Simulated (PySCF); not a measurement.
## ³³S chemical shifts

- σ from GIAO-PBE0/pcSseg-1
- coordinates at the GFN2-xTB level
- code: PySCF
- in vacuum, one conformer, no relativistic terms, equivalent nuclei averaged

Shieldings were converted by a linear fit to measured shifts: ³³S (scatter 33.3 ppm rms vs sulfate, solution or neat liquid). A few per cent of atoms miss by over 2 rms, more outside the fitted compound classes.

**Question.** Give the ³³S shifts of `O=Cc1cc(F)c(S(=O)(=O)Cl)s1`, `CC(=S)/C([SiH3])=C\[SiH3]`.

**Answer.** 
```csv
compound,environment,δ (ppm)
[O:1]=[CH:2][c:3]1[cH:4][c:5]([F:6])[c:7]([S:8](=[O:9])(=[O:10])[Cl:11])[s:12]1,S8: sulfonyl sulfur,-35
[O:1]=[CH:2][c:3]1[cH:4][c:5]([F:6])[c:7]([S:8](=[O:9])(=[O:10])[Cl:11])[s:12]1,S12: aromatic ring sulfur,-121
CC(=S)/C([SiH3])=C\[SiH3],thione sulfur,584
```

**Question.** Order these by ³³S shift, lowest first.
A. CS[SiH2][Si@H](C)[SiH2][SiH3]
B. C#C/C=C/C(=S)CC[SiH3]
C. [SiH3]C[C@H]([SiH3])[SiH2]S[SiH3]
D. CCS[Si]([SiH3])([SiH3])[SiH3]

**Answer.** C (-621 ppm, sulfur bonded to 2 Si), A (-521 ppm, sulfur bonded to C, Si), D (-429 ppm, sulfur bonded to C, Si), B (615 ppm, thione sulfur).

Cost: 6 timed runs behind this (PBE0/pcSseg-1 NMR shielding; inputs of 14 to 21 atoms) needed 31 s to 1.9 min of wall time each (median 53 s), on one thread of various Arm Neoverse processors (where recorded). Some hosts were shared with other jobs, which can slow a run.
